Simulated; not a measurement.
Reactions of CH3ClIIn (`[CH3][In]([Cl])[I]`).

Isolated molecules relaxed with PBE0-D4/def2-TZVP; ΔE leaves out vibrations. CBS: MP2 limit from def2 TZ/QZ plus the TZ coupled-cluster correction, frozen cores. This one scheme is used for every species. Double bonds are as drawn, so ΔE can hold a change between cis and trans. Elements past krypton have def2 core potentials. For Br, Ge, I, In outer-core shells are correlated without core-valence functions, which leaves a few kJ/mol of doubt a bond. Scalar relativity is left out up to krypton. Each species was taken in one conformer, which may not be the lowest.

| reaction | MP2/CBS(def2) (kcal/mol) | CCSD(T)/CBS(def2) (kcal/mol) |
| --- | --- | --- |
| `[CH3][In]([Cl])[I]` + `C#N` → `[CH3][In]([Cl])[C]#N` + HI | 29.9 | 27.6 |
| `[CH3][In]([Cl])[I]` + `[SiH3]OP` → `[Cl][InH][I]` + `C[SiH2]OP` | -1.5 | -2.7 |
| `[CH3][In]([Cl])[I]` + `C[SiH](N)Cl` → `[CH3][In]([NH2])[Cl]` + `C[SiH](Cl)I` | 25.8 | 26.3 |
| `[CH3][In]([Cl])[I]` + `CC(=N)BO` → `C/N=C(\C)BO` + `[Cl][InH][I]` | 16.1 | 14.9 |
| `[CH3][In]([Cl])[I]` + ethanol → `CC[O][In]([CH3])[Cl]` + HI | 28.9 | 27.2 |
| `[CH3][In]([Cl])[I]` + `CNBN` → `CN(C)BN` + `[Cl][InH][I]` | 16.6 | 14.9 |
| `[CH3][In]([Cl])[I]` + NH₃ → `[CH3][In]([NH2])[Cl]` + HI | 34.7 | 33.1 |
| `[CH3][In]([Cl])[I]` + `F/C=C/Br` → `[CH3][In]([Cl])[Br]` + `F/C=C\I` | -0.8 | -1.2 |
| `[CH3][In]([Cl])[I]` + `[F][GeH3]` → `[CH3][In]([F])[Cl]` + `[GeH3][I]` | 14.3 | 13.4 |
| `[CH3][In]([Cl])[I]` + `[CH3][GeH2][Cl]` → `[CH3][In]([Cl])[Cl]` + `[CH3][GeH2][I]` | 4.9 | 4.5 |

Largest T1 diagnostic: 0.014, for `C#N`.

Wall times of runs on species here (2 to 14 atoms): PBE0-D4/def2-TZVP relaxation (26 runs), 1.3 to 99 s each on 2 to 4 threads, plus one NVIDIA H100 GPU for 3 of the runs; PBE0-D4/def2-TZVP vibrational analysis (22 runs), 3.6 s to 4 min each on 2 to 4 threads, plus one NVIDIA H100 GPU for 2 of the runs. They ran on various AMD EPYC, Arm Neoverse and Intel Xeon processors (where recorded). Some hosts and some GPUs were shared, and the program was a development build.
